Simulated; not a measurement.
Values are calculated unless marked as measured or tabulated.
Sr+, configuration [Kr] 5s1. Level of theory: Dirac Kohn-Sham, OLYP, spin-unpolarised, spherical densities, point nucleus (a radial shooting solver on a logarithmic mesh with Libxc functionals).

Radial electron density D(r) = 4 pi r^2 rho(r):

r (bohr),D(r) (e/bohr)
0.001322,0.9790
0.001527,1.271
0.001763,1.646
0.002053,2.157
0.002371,2.776
0.002738,3.561
0.003162,4.547
0.003681,5.853
0.004251,7.392
0.00491,9.273
0.00567,11.54
0.006548,14.24
0.007623,17.58
0.008804,21.20
0.01017,25.22
0.01174,29.54
0.01367,34.22
0.01579,38.53
0.01823,42.37
0.02106,45.41
0.02432,47.31
0.02831,47.82
0.03269,46.88
0.03776,44.85
0.04361,42.38
0.05076,40.31
0.05863,39.88
0.06771,41.62
0.07819,45.52
0.0903,50.68
0.1051,55.56
0.1214,57.56
0.1402,55.64
0.1619,49.96
0.1885,42.03
0.2177,35.84
0.2514,33.44
0.2904,35.22
0.3354,39.05
0.3904,41.53
0.4509,39.65
0.5207,33.38
0.6014,24.75
0.7001,16.25
0.8085,10.88
0.9337,8.405
1.078,7.735
1.245,7.429
1.45,6.522
1.674,5.023
1.934,3.340
2.233,1.959
2.6,1.053
3.002,0.6282
3.467,0.4347
4.005,0.3232
4.625,0.2245
5.384,0.1316
6.218,0.06715
7.181,0.02804
8.293,0.009030
9.655,0.001933
11.15,0.0003103

D(r) has 3 maxima, at r = 0.0276, 0.122, 0.397 bohr, and minima at 0.0563, 0.253 bohr, inside which lie 2.07, 11.08 electrons.

Run time: the run behind this took 0.18 s on one thread of Arm Neoverse N1. The host was shared with other jobs, which can slow a run.
